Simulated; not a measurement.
A made-up structure of C2H3OSi (charge -1), closed shell:

O1  (-1.427, -0.179, -0.949)
C2  (-0.443, -0.573, -0.058)
Si3  (0.312, -1.700, 1.001)
C4  (0.695, 0.225, 0.399)
H5  (-1.198, 0.723, -1.195)
H6  (-1.248, -0.826, 0.583)
H7  (1.529, 0.437, -0.290)
(Å)

It is relaxed with PBE-D4/def2-SVPD and then PBE0-D4/def2-TZVPD. Atoms count as bonded within 1.22 times the sum of their covalent radii (H–H: 0.88 Å). The end point is not checked to be a true minimum.

Does its bonding change? (A judgement: the text doesn't fix the answer.)

By the calculation: Yes. Formed: Si3–H6; broken: C2–H6.

Where it ends: The first stage lowers the energy by 3.47 eV in 22 steps. It ends as C₂H₃OSi ([OH][C]1[CH][SiH]1), total charge -1:
```
atom    x (Å)    y (Å)    z (Å)
  O1  -1.3803   0.0594  -1.3697
  C2  -0.5171  -0.4427  -0.4294
 Si3  -0.0026  -1.7785   0.8043
  C4   0.6254  -0.0744   0.0988
  H5  -0.9967   0.8893  -1.6843
  H6  -0.8273  -1.3069   2.0620
  H7   1.3191   0.7606   0.0095
```

Labels in which every atom is bracketed show which atoms are joined, not bond orders.

For scale, one of the runs: PBE0-D4/def2-TZVPD relaxation, 184 basis functions, launched by `dft run in.yaml --threads 2 --pin off --events-out ev --progress --plain --max-ram 4352MiB`. Hardware: 2 CPU threads of an Arm Neoverse V2, shared host. Wall time about 22 s.
